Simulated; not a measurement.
Consider the ligand exchange at the Si–N bond: `CN([SiH3])CF` + `OB(Cl)CF` → `FCB(Cl)O[SiH3]` + `CNCF`.

Computed with an electronic-structure code on PBE0-D4/def2-TZVP structures; ΔE is electronic, products minus reactants. CCSD(T)/CBS adds triple-zeta CCSD(T) − MP2 to the extrapolated MP2 energy (def2 sets, frozen cores). Each species was taken in one conformer, which may not be the lowest.

```tsv
species	MP2/def2-TZVPP energy (Eh)
`CN([SiH3])CF`	-524.26542
`OB(Cl)CF`	-699.24906
`FCB(Cl)O[SiH3]`	-989.51807
`CNCF`	-234.01793
```

Problem. Work out ΔE.

Solution. ΔE = (-989.51807) + (-234.01793) − (-524.26542) − (-699.24906) = -0.02152 Eh = -56.5 kJ/mol. CCSD(T)/CBS gives -59.4 kJ/mol.

Largest T1 diagnostic among the species: 0.012.

The D4 term adds +3.1 kJ/mol with B3LYP and +1.6 kJ/mol with PBE0; it sums over pairs of atoms, weighted by their polarisabilities, and B3LYP, whose exchange is more repulsive, gets the larger term. In def2-TZVPP, CCSD(T) changes the Hartree–Fock value by +19.1 kJ/mol (the triples alone add +2.4 kJ/mol) and MP2 changes it by +19.9 kJ/mol.

B3LYP here is the variant with VWN-RPA as its local correlation; programs differ in this.

Wall-clock times of runs on species here (8 to 13 atoms): PBE0-D4/def2-TZVPP single point (4 runs), 2.5 to 3.6 s each; CCSD(T)/def2-TZVPP single point (4 runs), 72 s to 4.8 min each. They ran on 2 to 4 threads of various AMD EPYC and Arm Neoverse processors. The hosts were shared, and the program was a development build.
